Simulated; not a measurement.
`FC1=CB1` + H₂ → `B1C=C1` + H–F at 500 K and 1 bar (hydrogenolysis of a C–F bond).

Computed with an electronic-structure code on PBE0-D4/def2-TZVP structures; ΔE is electronic, products minus reactants. CBS: MP2 limit from def2 TZ/QZ plus the TZ coupled-cluster correction, frozen cores. This one scheme is used for every species.

```
  species  CCSD(T)/CBS energy (Eh)  H − E (kJ/mol)  S (J/(mol·K))
`FC1=CB1`               -201.81378           119.0          302.7
       H₂                 -1.17544            41.0          145.5
 `B1C=C1`               -102.63332           133.7          271.4
      H–F               -100.39570            39.4          188.7
```

H − E and S are ideal-gas, rigid-rotor, harmonic terms from PBE0-D4/def2-TZVP. For small species the MP2-based limit differs from directly extrapolated CCSD(T) by up to some mEh (0.8 for H₂); such offsets cancel only in part. 1 Eh = 2625.50 kJ/mol, R = 8.31446 J/(mol·K).

By hand: ΔE, ΔH, ΔS and ΔG.

ΔE = (-102.63332) + (-100.39570) − (-201.81378) − (-1.17544) = -0.03980 Eh = -104.5 kJ/mol. Δ(H − E) = 133.7 + 39.4 − 119.0 − 41.0 = 13.1, so ΔH = -91.4 kJ/mol. ΔS = 271.4 + 188.7 − 302.7 − 145.5 = 11.9 J/(mol·K). ΔG = -91.4 − 500 × (11.9)/1000 = -97.4 kJ/mol.

By hand: the equilibrium constant, and the temperature at which ΔG would vanish if ΔH and ΔS stayed fixed.

log₁₀ K = −ΔG/(RT ln 10) = 10.2. ΔH and −TΔS have one sign here, so there is no such temperature.

The number of gas molecules stays the same, so ΔS is small and ΔH decides. A doubt of 5 kJ/mol in ΔE shifts log₁₀ K by 0.5 here. These are equilibria of isolated gas molecules and say nothing of rates. Largest T1 diagnostic: 0.012 (customary marks: 0.02 for closed shells, 0.045 for open ones).

Wall times of runs on species here (2 to 6 atoms): PBE0-D4/def2-TZVP relaxation (4 runs), 0.15 to 4.6 s each; PBE0-D4/def2-TZVP vibrational analysis (4 runs), 0.15 to 20 s each. They ran on 2 threads of AMD EPYC 9R45 or Arm Neoverse V2 (where recorded). Some hosts were shared, so the times are rough. The program was a development build.
